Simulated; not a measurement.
Species: sum formula SiP4H8 (charge 0, singlet). SMILES: P[Si](P)(P)P

Atoms: P1, Si2, P3, P4, P5, H6, H7, H8, H9, H10, H11, H12, H13. Bonds: P1-Si2, P1-H6, P1-H7, Si2-P3, Si2-P4, Si2-P5, P3-H8, P3-H9, P4-H10, P4-H11, P5-H12, P5-H13.

Optimised bond lengths (Å) and angles (degrees) at several levels: HF/def2-TZVP with the program; SVWN5/def2-TZVP with the program; PBE/def2-TZVP with the program; r2SCAN/def2-TZVP with the program; PBE0/def2-TZVP with the program.

```tsv
coordinate	HF/def2-TZVP	SVWN5/def2-TZVP	PBE/def2-TZVP	r2SCAN/def2-TZVP	PBE0/def2-TZVP
P1-Si2	2.277	2.245	2.280	2.264	2.262
P1-H6	1.406	1.434	1.433	1.422	1.421
P1-H7	1.407	1.434	1.433	1.422	1.422
Si2-P3	2.276	2.243	2.279	2.264	2.261
Si2-P4	2.277	2.245	2.280	2.265	2.263
Si2-P5	2.278	2.244	2.280	2.265	2.262
P5-H12	1.407	1.435	1.434	1.423	1.422
Si2-P1-H6	96.4	92.3	93.3	93.5	93.7
Si2-P1-H7	96.5	92.6	93.4	93.7	93.9
```
